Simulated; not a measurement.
Pr14+, 45 electrons, occupied as [Ar] 3d9 4s2 4p6 4d10 (not the ground configuration).

Calculated with a radial shooting solver on a logarithmic mesh with Libxc functionals: non-relativistic Kohn-Sham, PBE, spin-polarised, spherical densities, point nucleus; open shells are filled with parallel spins first (spin-orbit coupling, left out, can overturn this in heavy ions); relativity is left out, which matters for an element this heavy.

Energy parts (eV):
| part | energy |
|---|---|
| total | -240358.74 |
| kinetic | 240293.59 |
| electron-nucleus | -556042.68 |
| Hartree | 80752.79 |
| exchange-correlation | -5362.44 |

Orbitals (lengths in bohr, moments of r in powers of bohr; r(max) is where P^2 peaks):
\begin{tabular}{lrrrr}
orbital & occ. & eigenvalue (eV) & r(max) & <r^4> \\ \hline
1s up & 1 & -40021.65 & 0.01705 & 1.980e-06 \\
1s down & 1 & -40021.62 & 0.01705 & 1.980e-06 \\
2s up & 1 & -6521.496 & 0.09375 & 0.0003406 \\
2s down & 1 & -6518.491 & 0.09373 & 0.0003404 \\
2p up & 3 & -6192.197 & 0.07311 & 0.0002190 \\
2p down & 3 & -6190.008 & 0.07310 & 0.0002188 \\
3s up & 1 & -1639.397 & 0.2624 & 0.01288 \\
3s down & 1 & -1636.410 & 0.2625 & 0.01291 \\
3p up & 3 & -1497.726 & 0.2492 & 0.01192 \\
3p down & 3 & -1494.585 & 0.2493 & 0.01196 \\
3d up & 5 & -1236.109 & 0.2001 & 0.008824 \\
3d down & 4 & -1232.284 & 0.2003 & 0.008868 \\
4s up & 1 & -528.8291 & 0.5951 & 0.2842 \\
4s down & 1 & -528.3837 & 0.5955 & 0.2850 \\
4p up & 3 & -473.7386 & 0.6011 & 0.3173 \\
4p down & 3 & -473.2899 & 0.6016 & 0.3183 \\
4d up & 5 & -376.2437 & 0.6069 & 0.3994 \\
4d down & 5 & -375.7658 & 0.6077 & 0.4013 \\
\end{tabular}

The highest occupied level is 4d down at -375.77 eV. The electron density at the nucleus is 1.457e+05 e/bohr^3. The density falls to 0.001 e/bohr^3 at r = 1.77 bohr. The spin density at the nucleus is -0.735 e/bohr^3 (1s -0.227, 2s -3.663, 3s 2.476, 4s 0.679).

The calculation behind this needed 0.11 s on one thread (processor not recorded).
